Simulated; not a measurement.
An input meant for 1-butyl-3-methylimidazolium iodide (C₈H₁₅IN₂) (charge 0, singlet; atoms displaced at random, 0.08 Å in each coordinate).

```yaml
crystal:
  periodic: [false, false, false]
  atoms:
    - {symbol: C, position_ang: [-3.541736, -1.369095, 0.267461]}
    - {symbol: C, position_ang: [-2.294969, -0.227585, 0.504436]}
    - {symbol: C, position_ang: [-1.670054, 0.201983, -0.978617]}
    - {symbol: C, position_ang: [-0.740973, 1.173029, -1.048785]}
    - {symbol: N, position_ang: [0.579000, 0.879743, -0.032485]}
    - {symbol: C, position_ang: [1.149510, 1.862335, 0.564247]}
    - {symbol: C, position_ang: [2.403510, 1.293243, 1.073131]}
    - {symbol: N, position_ang: [2.309030, -0.094402, 0.882965]}
    - {symbol: C, position_ang: [3.399980, -0.920994, 0.878311]}
    - {symbol: C, position_ang: [1.199138, -0.221294, -0.088271]}
    - {symbol: H, position_ang: [-4.440925, -1.186303, -0.410920]}
    - {symbol: H, position_ang: [-3.927975, -1.378851, 1.269459]}
    - {symbol: H, position_ang: [-3.010862, -2.129198, 0.056464]}
    - {symbol: H, position_ang: [-2.888746, 0.685546, 0.620616]}
    - {symbol: H, position_ang: [-1.636513, -0.373290, 1.210677]}
    - {symbol: H, position_ang: [-1.091735, -0.825652, -1.431902]}
    - {symbol: H, position_ang: [-2.500673, 0.299627, -1.861974]}
    - {symbol: H, position_ang: [-0.202401, 1.472850, -2.289731]}
    - {symbol: H, position_ang: [-0.962689, 2.253104, -0.593942]}
    - {symbol: H, position_ang: [0.887078, 2.854567, 0.676116]}
    - {symbol: H, position_ang: [3.129299, 1.878565, 1.659248]}
    - {symbol: H, position_ang: [3.021802, -1.853388, 1.219107]}
    - {symbol: H, position_ang: [4.158833, -0.688150, 1.604160]}
    - {symbol: H, position_ang: [3.663021, -1.197639, -0.143035]}
    - {symbol: H, position_ang: [0.658800, -1.137927, -0.336904]}
    - {symbol: I, position_ang: [1.999644, -0.396006, -2.702686]}
basis:
  gaussian: {orbitals: def2-SVPD}
hamiltonian: {xc: {name: LC-wPBE}}
multiplicity: 3
```

```sh
$ dft run in.yaml --threads 4 --pin off --events-out ev --progress --plain --max-ram 6963MiB
```

Shortened log:

```
Error: YAML parse error: error: line 33 column 1: unknown field `multiplicity`, expected one of crystal, accuracy, basis, kpoints, hamiltonian, magnetization, projection, total_charge, correlation, batch, efield, external_charges, scf, relax, neb, saddle, md, ramp, phonons, dielectric, real_time, elastic, magnetic_configurations, gw, evaluate, workflow, output, checkpoint, execution
31 |   gaussian: {orbitals: def2-SVPD}
32 | hamiltonian: {xc: {name: LC-wPBE}}
33 | multiplicity: 3
```

(1) What is wrong with this run?

## Answers

(1) The input holds a key that doesn't belong there (the spin goes under magnetization). The input was rejected before any iteration.

Run time: the run behind this (26 atoms in its input) lasted 0.05 s of wall time on 4 threads of Arm Neoverse V2. The host was shared with other jobs. The program was a development build.
